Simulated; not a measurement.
Total energies of Cu(C2H4)2 (C₄H₈Cu) from the program at PBE0-D4/def2-TZVP, gas phase (1 Eh = 27.2114 eV = 2625.5 kJ/mol). The reference geometry is relaxed at B3LYP-D4/def2-SVP.

```csv
state,geometry,energy (Eh)
charge 0 doublet,reference,-1797.33432
charge 1 singlet,reference,-1797.11545
charge 0 quartet,relaxed at B3LYP-D4/def2-SVP,-1797.19975
free Cu atom (doublet),–,-1640.24417
free C atom (triplet),–,-37.80537
free H atom (doublet),–,-0.50104
```

Q: Work out the vertical ionisation energy to the singlet.

A: E(charge 1 singlet) − E(charge 0 doublet) = -1797.11545 − (-1797.33432) = 0.21887 Eh = 5.96 eV. For comparison, −ε of the highest occupied level of the spin that leaves is 4.10 eV at this level, 1.86 eV less.

Q: Which of the charge 0 states is lowest, and how far above it are the others?

A: The doublet. quartet: -1797.19975 − (-1797.33432) = 0.13457 Eh = 353.3 kJ/mol. The quartet differs in its bonds from the reference.

Q: What is the binding energy per atom against free atoms?

A: Atoms: 1 × (-1640.24417) + 4 × (-37.80537) + 8 × (-0.50104) = -1795.47397 Eh. Binding: -1795.47397 − (-1797.33432) = 1.86035 Eh = 50.62 eV, or 3.89 eV for each of 13 atoms (no zero-point energy, no counterpoise term).

Cost: 3 timed runs behind this (PBE0-D4/def2-TZVP single point; inputs of 13 atoms) needed 3.9 to 10 s of wall time each, on 4 threads of Arm Neoverse V1. Launch command: `dft run in.yaml --threads 4 --pin off --events-out ev --progress --plain --max-ram 8704MiB`. The hosts were shared, and the program was a development build.
